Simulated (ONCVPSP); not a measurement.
**astatine (At): ONCV pseudisation with PBE, scalar-relativistic reference atom.**

astatine (At), optimised norm-conserving Vanderbilt (ONCV), made with ONCVPSP 4.0.1 (PBE, scalar-relativistic). Core [Xe] 4f14 5d10, reference 6s2 6p4 (charge +1). Waves: 6s: rc 1.35 bohr, ncon 5, nbas 10, qcut 5.7 1/bohr, 2 projectors, debl 1.4 Ha; 6p: rc 1.95 bohr, ncon 4, nbas 7, qcut 4.5 1/bohr, 2 projectors, debl 0.7 Ha; d scattering state at 0.23 Ha: rc 1.45 bohr, ncon 3, nbas 6, qcut 7.1 1/bohr, 2 projectors, debl 3 Ha. Local part: polynomial inside 1.20 bohr (lpopt 5, dvloc0 6 Ha). Core correction: none.

All-electron outer shells of the reference configuration (PBE, scalar-relativistic, ld1.x):

```
shell  level (eV)  outermost node (bohr)  outermost maximum (bohr)
   5p     -125.83                   0.46                      0.82
   5d      -48.58                   0.49                      0.97
   6s      -27.87                   0.93                      1.70
   6p      -14.47                   1.07                      2.13
```

Question: Is a potential produced?

Answer: No. ONCVPSP 4.0.1 stopped with "optimize: ERROR ps0norm > uunorm, code will stop": the continuity conditions at rc already need more norm inside rc than the all-electron wave has, so norm conservation cannot be met. It happened in the s channel.

The ONCVPSP run behind this lasted 0.3 s of wall time on one thread (processor not recorded).
